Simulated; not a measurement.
Relaxation of B7C2⁻ with RKS B3LYP-D4/def2-SVPD.

```sh
$ dft run in.yaml --threads 4 --pin off --events-out ev --progress --plain --max-ram 4787MiB
```

```yaml
crystal:
  periodic: [false, false, false]
  atoms:
    - {symbol: B, position_ang: [2.206020, -0.412540, 0.104000]}
    - {symbol: B, position_ang: [-1.596990, -0.820020, -0.092040]}
    - {symbol: B, position_ang: [0.418390, -0.047240, 0.021150]}
    - {symbol: B, position_ang: [0.211710, 1.633200, 0.035180]}
    - {symbol: B, position_ang: [1.680830, 1.090910, 0.101610]}
    - {symbol: B, position_ang: [1.121630, -1.626020, 0.030190]}
    - {symbol: B, position_ang: [-1.325810, 1.309390, -0.047080]}
    - {symbol: C, position_ang: [-2.405040, 0.369010, -0.114420]}
    - {symbol: C, position_ang: [-0.310740, -1.496700, -0.038600]}
basis:
  gaussian: {orbitals: def2-SVPD}
total_charge: -1
hamiltonian: {xc: {name: B3LYP}, dispersion: d4}
scf: {lower_state_search: "off"}
output: {orbitals: {seedname: orbitals}}
relax: {f_tol: 0.02, max_steps: 100}
```

Hardware: 4 threads of Arm Neoverse V2 on a shared host. Wall time 24 s.

Positions (Å) and forces (eV/Å) at steps 1, 2, 3, 4, 5, 6, 7, 9 of 9:

```xyz
9
step=1 energy=-6799.4084 eV
B     2.206   -0.413    0.104   -1.580    0.036   -0.078
B    -1.597   -0.820   -0.092    0.287    1.195    0.031
B     0.418   -0.047    0.021    2.039   -1.072    0.080
B     0.212    1.633    0.035    0.921    0.261    0.053
B     1.681    1.091    0.102   -0.339   -0.270   -0.023
B     1.122   -1.626    0.030   -0.580    1.032   -0.009
B    -1.326    1.309   -0.047   -0.743   -1.217   -0.052
C    -2.405    0.369   -0.114   -0.751    0.027   -0.040
C    -0.311   -1.497   -0.039    0.747    0.007    0.039
9
step=2 energy=-6799.6380 eV
B     2.186   -0.415    0.103   -0.956    0.163   -0.045
B    -1.587   -0.783   -0.091    0.381    1.018    0.034
B     0.458   -0.056    0.023    1.339   -0.744    0.054
B     0.221    1.621    0.036    0.237    0.204    0.015
B     1.690    1.092    0.101   -0.228   -0.113   -0.013
B     1.117   -1.619    0.031   -0.397    0.472   -0.012
B    -1.336    1.268   -0.047   -0.202   -0.918   -0.025
C    -2.447    0.368   -0.117   -0.404   -0.010   -0.019
C    -0.303   -1.477   -0.038    0.230   -0.072    0.011
9
step=3 energy=-6799.7405 eV
B     2.131   -0.401    0.100    1.095   -0.127    0.053
B    -1.536   -0.666   -0.087    0.044   -0.481   -0.004
B     0.549   -0.092    0.026   -1.086    0.626   -0.044
B     0.208    1.590    0.035    0.271    0.167    0.016
B     1.685    1.110    0.101    0.042   -0.110    0.001
B     1.100   -1.631    0.030    0.492   -0.235    0.020
B    -1.322    1.154   -0.048   -0.454    0.559   -0.016
C    -2.522    0.379   -0.121    0.404   -0.144    0.020
C    -0.292   -1.444   -0.036   -0.807   -0.255   -0.045
9
step=4 energy=-6799.8087 eV
B     2.162   -0.408    0.102   -0.119   -0.064   -0.007
B    -1.550   -0.702   -0.088    0.134    0.170    0.010
B     0.517   -0.080    0.025    0.007    0.079    0.000
B     0.221    1.613    0.036   -0.189   -0.120   -0.011
B     1.690    1.099    0.102   -0.064   -0.015   -0.004
B     1.106   -1.628    0.030    0.083    0.116    0.006
B    -1.343    1.199   -0.049    0.136   -0.043    0.006
C    -2.504    0.368   -0.120    0.104    0.014    0.005
C    -0.300   -1.459   -0.037   -0.092   -0.138   -0.007
9
step=5 energy=-6799.8064 eV rejected
B     2.153   -0.407    0.108   -0.105   -0.023   -0.009
B    -1.546   -0.706   -0.097    0.057    0.164    0.023
B     0.505   -0.067    0.018    0.014   -0.188   -0.005
B     0.227    1.626    0.042   -0.260   -0.138   -0.062
B     1.691    1.101    0.089   -0.027   -0.057    0.055
B     1.098   -1.620    0.044    0.084    0.045   -0.047
B    -1.324    1.183   -0.041    0.064    0.062    0.002
C    -2.497    0.367   -0.115    0.072    0.015   -0.002
C    -0.307   -1.477   -0.047    0.101    0.119    0.045
9
step=6 energy=-6799.8131 eV
B     2.154   -0.409    0.103    0.023    0.074    0.002
B    -1.539   -0.696   -0.088    0.103    0.058    0.006
B     0.510   -0.077    0.023   -0.022   -0.080   -0.002
B     0.213    1.610    0.035    0.135    0.027    0.008
B     1.681    1.096    0.101    0.024    0.058    0.003
B     1.108   -1.623    0.032   -0.072   -0.033   -0.008
B    -1.332    1.196   -0.048   -0.082   -0.008   -0.005
C    -2.494    0.372   -0.118   -0.094   -0.015   -0.006
C    -0.300   -1.468   -0.039   -0.016   -0.082    0.003
9
step=7 energy=-6799.8146 eV
B     2.152   -0.407    0.103    0.011   -0.004   -0.001
B    -1.534   -0.692   -0.088    0.029    0.027    0.000
B     0.509   -0.079    0.022   -0.029   -0.034    0.000
B     0.215    1.611    0.035   -0.008    0.004    0.000
B     1.682    1.098    0.101    0.022   -0.005    0.002
B     1.106   -1.625    0.031    0.016    0.010   -0.002
B    -1.334    1.195   -0.048   -0.025    0.031   -0.001
C    -2.497    0.371   -0.117   -0.016   -0.011   -0.002
C    -0.301   -1.473   -0.039   -0.001   -0.018    0.004
9
step=9 energy=-6799.8150 eV
B     2.153   -0.407    0.102    0.001    0.002    0.000
B    -1.528   -0.687   -0.087    0.005   -0.003    0.001
B     0.508   -0.082    0.024    0.004    0.002    0.000
B     0.214    1.610    0.035   -0.002   -0.002   -0.001
B     1.681    1.097    0.101    0.001   -0.002    0.000
B     1.108   -1.626    0.030    0.011    0.000    0.001
B    -1.338    1.200   -0.049    0.001    0.000    0.001
C    -2.497    0.371   -0.119   -0.002    0.000   -0.001
C    -0.300   -1.475   -0.038   -0.019    0.002   -0.001
```

The structure comes from a short search, and lower isomers may exist.
